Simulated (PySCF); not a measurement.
**Radial density of No⁶¹⁺ (nobelium, charge +61)**

PBEsol, [Kr] 4d5, high-spin 6S determinant. Computed with PySCF 2.14 in an uncontracted even-tempered set (17 s from 9.5 bohr⁻², ratio 2.5; 11 p from 12 bohr⁻², ratio 2.5; 8 d from 12 bohr⁻², ratio 2.5; 4 f from 54 bohr⁻², ratio 2.7; 3 g from 81 bohr⁻², ratio 2.7), with the non-relativistic Hamiltonian (point nucleus).

| r (bohr) | 4πr²ρ (e/bohr) | 4πr²(ρα − ρβ) |
| --- | --- | --- |
| 0.000272 | 0.6785 | 0.0000 |
| 0.000458 | 1.848 | 0.0000 |
| 0.000771 | 4.906 | 0.0000 |
| 0.00130 | 12.47 | -0.0001 |
| 0.00218 | 29.46 | -0.0003 |
| 0.00367 | 61.63 | -0.0006 |
| 0.00617 | 105.5 | -0.0008 |
| 0.0104 | 132.8 | 0.0045 |
| 0.0175 | 125.1 | 0.0856 |
| 0.0294 | 154.2 | 0.8974 |
| 0.0494 | 189.1 | 5.2469 |
| 0.0831 | 162.3 | 10.1952 |
| 0.140 | 145.8 | -0.0017 |
| 0.235 | 70.78 | 22.4568 |
| 0.395 | 24.79 | 7.6857 |
| 0.665 | 0.2190 | 0.0800 |

A non-relativistic calculation at this Z misses sizeable relativistic shifts. Spin-orbit coupling, which splits the p, d and f shells strongly at this Z, is absent. Spin-orbit coupling is strong in this species (close to jj coupling), so the high-spin LS determinant is a model state, not a physical level.
